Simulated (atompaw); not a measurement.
## Ag: PAW (atompaw) pseudisation with PBE, scalar-relativistic reference atom.

* Element: silver (Ag)
* Generator: atompaw 4.2.0.5
* Type: PAW
* Functional: PBE
* Relativity: scalar-relativistic
* Frozen core: [Kr]
* Valence charge: 11
* Reference configuration: 4d10 5s1 5p0
* Partial waves: 5s (bound); 5s channel at 0.1 Ry; 5p (bound, empty); 5p channel at 0.3 Ry; 4d (bound); 4d channel at 4.15 Ry
* Local potential: troulliermartins scheme with l = 3 at 1 Ry, radius 2.55 bohr
* Core correction: smooth core density matched at 2.35 bohr
* Augmentation charge: sinc compensation charge, radius 2.30 bohr; PAW radius 3.00 bohr; waves and projectors: bloechl

All-electron outer shells of the reference configuration (PBE, scalar-relativistic, ld1.x):

| shell | level (eV) | outermost node (bohr) | outermost maximum (bohr) |
| --- | --- | --- | --- |
| 4s | -95.05 | 0.44 | 0.82 |
| 4p | -58.57 | 0.44 | 0.87 |
| 4d | -7.44 | 0.43 | 1.04 |
| 5s | -4.40 | 1.11 | 2.49 |
| 5p | -0.74 | 1.25 | 3.86 |

Problem. Does this generation succeed?

Solution. No. atompaw 4.2.0.5 stopped with "atompaw: The overlap operator has at least one negative eigenvalue!": the overlap operator built from these waves and projectors is not positive definite.

Cost: the atompaw run behind this lasted 3.2 s of wall time on one thread (processor not recorded).
